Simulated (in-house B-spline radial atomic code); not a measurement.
Whole-atom quantities along the 34-electron series, configuration 1s2 2s2 2p6 3s2 3p6 3d10 4s2 4p1/2(2) 4p3/2(2). Breit and QED terms are first order and not part of the total energy; the density at the nucleus is averaged over the nuclear charge. Computed with an all-electron radial atomic-structure program (B-spline basis): Dirac-Hartree-Fock, jj configuration that fills j = l - 1/2 first, finite nuclei.

```
  ion    Z  E/Z² (Eh)  Σ<r²> (bohr²)  n(0)/Z³ (bohr⁻³)  Lamb diamagnetic shielding (ppm)  repulsion over attraction  Breit energy (eV)  self-energy (eV)  vacuum polarisation (eV)
Cm62+   96    -3.0473        0.91243            8.5261                           12634.3                   0.062962            1106.38           1111.73                   -280.46
Bk63+   97    -3.0611        0.88614            8.9847                           12865.3                   0.062098             1148.4           1164.72                   -298.82
Cf64+   98     -3.075        0.86083            9.4441                           13101.1                   0.061244            1191.72           1220.07                    -318.3
Es65+   99          ?              ?                 ?                                 ?                          ?                  ?                 ?                         ?
Fm66+  100    -3.1035        0.81291            10.469                           13589.6                   0.059562            1282.52           1338.41                   -361.37
Md67+  101    -3.1181        0.79022            11.051                           13842.8                   0.058731            1330.12           1401.74                   -385.21
No68+  102          ?              ?                 ?                                 ?                          ?                  ?                 ?                         ?
Lr69+  103    -3.1478        0.74719            12.274                           14368.1                   0.057094            1429.88           1537.61                   -437.69
Rf70+  104    -3.1631        0.72677            12.981                           14641.4                   0.056284            1482.23           1610.66                   -466.86
```

Fill in the row of Es65+.

E/Z² (Eh): -3.0892; Σ<r²> (bohr²): 0.83643; n(0)/Z³ (bohr⁻³): 9.9566; Lamb diamagnetic shielding (ppm): 13342.7; repulsion over attraction: 0.060398; Breit energy (eV): 1236.42; self-energy (eV): 1277.92; vacuum polarisation (eV): -339.19.

Fill in the row of No68+.

E/Z² (Eh): -3.1329; Σ<r²> (bohr²): 0.76832; n(0)/Z³ (bohr⁻³): 11.673; Lamb diamagnetic shielding (ppm): 14102.5; repulsion over attraction: 0.057908; Breit energy (eV): 1379.24; self-energy (eV): 1468.08; vacuum polarisation (eV): -410.7.

With what power of Z does the column «Breit energy (eV)» change over this range?

A fit of the logarithm of its size against log Z from Z = 96 to 104 has slope 3.65.

Cost: 9 timed runs behind this needed 0.3 to 1 s of wall time each (median 0.49 s), on one thread (processor not recorded).
